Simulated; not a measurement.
Reactions of C$_{2}$H$_{6}$BClSi (`Cl[SiH]1CBC1`).

Gas-phase electronic energies from the program, PBE0-D4/def2-TZVP geometries. CCSD(T)/CBS adds triple-zeta CCSD(T) − MP2 to the extrapolated MP2 energy (def2 sets, frozen cores). This one scheme is used for every species, atoms too. Functionals use def2-TZVPP. Open shells (•) are unrestricted, without spin–orbit coupling. Spin–orbit coupling would lower the free atoms: a little for B, C, Cl, Si. One conformer a species, not always the lowest.

| reaction | r2SCAN-D4 (eV) |
| --- | --- |
| `Cl[SiH]1CBC1` → `ClBC1C[SiH2]1` | 0.95 |
| `Cl[SiH]1CBC1` + H₂ → `B1C[SiH2]C1` + HCl | 0.89 |
| `Cl[SiH]1CBC1` → B• + 2 C• + Cl• + 6 H• + Si• | 43.24 |
| `Cl[SiH]1CBC1` → `B[C@H]1C[Si@H]1Cl` | 1.10 |
| `Cl[SiH]1CBC1` + `[SiH3]SS` → `B1C[SiH2]C1` + `SS[SiH2]Cl` | 0.01 |
| `Cl[SiH]1CBC1` + SiH₄ → `[SiH3][SiH]1CBC1` + HCl | 1.00 |

Problem. Give the CCSD(T)/CBS values in the same order. (Estimate.)

Solution. The program gave: 0.95, 0.84, 42.75, 1.09, 0.00, 1.01 eV.

Largest T1 diagnostic: 0.014, for B•.

Wall times of runs on species here (2 to 14 atoms): PBE0-D4/def2-TZVPP single point (10 runs), 0.05 to 6 s each; CCSD(T)/def2-TZVPP single point (10 runs), 0.1 s to 17 min each. They ran on 2 to 4 threads of Arm Neoverse V1 or Intel Xeon 6975P-C (where recorded). Some hosts were shared, so the times are rough. The program was a development build.
